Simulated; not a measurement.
Coupled-cluster diagnostics for InH2(OEt) (C2H7InO).

Geometry of the singlet (PBE-D4/def2-SVP):

```xyz
11

C     0.418   -0.735    0.794
C     1.275   -0.164   -0.329
In   -1.945    0.935   -0.404
O    -0.921   -0.313    0.830
H    -3.546    1.004    0.234
H    -1.131    1.651   -1.754
H     0.898   -0.485    1.774
H     0.441   -1.852    0.730
H     2.314   -0.551   -0.271
H     0.871   -0.436   -1.328
H     1.327    0.945   -0.276
```

In the def2 sets In takes a core potential; there is no spin–orbit coupling. Correlated methods freeze 7 core orbitals; core or outer-core shells of In are correlated, in sets that lack core-valence functions. Another isomer (singlet) lies 0.94 eV lower at PBE0-D4/def2-TZVP; other spin states weren't run for this one.

Question: Estimate the CCSD(T) correlation energy, the shares of MP2 and (T), T1 and the reference's ⟨S²⟩ for: charge 0, singlet, own geometry in def2-SVP; and the rough time on 2 threads of Intel Xeon Platinum 8488C on a shared host.

Answer: 
| state | basis | correlation (eV) | MP2 share (%) | (T) share (%) | T1 | ⟨S²⟩ (pure) | wall time |
| --- | --- | --- | --- | --- | --- | --- | --- |
| charge 0, singlet, own geometry | def2-SVP | -17.340 | 89.6 | 2.8 | 0.015 | 0.00 (0.00) | 12 s |
Customary marks for T1 are 0.02 (closed shells), 0.045 (open shells) and about 0.05 (3d metals). T1 stays under 0.02 throughout.
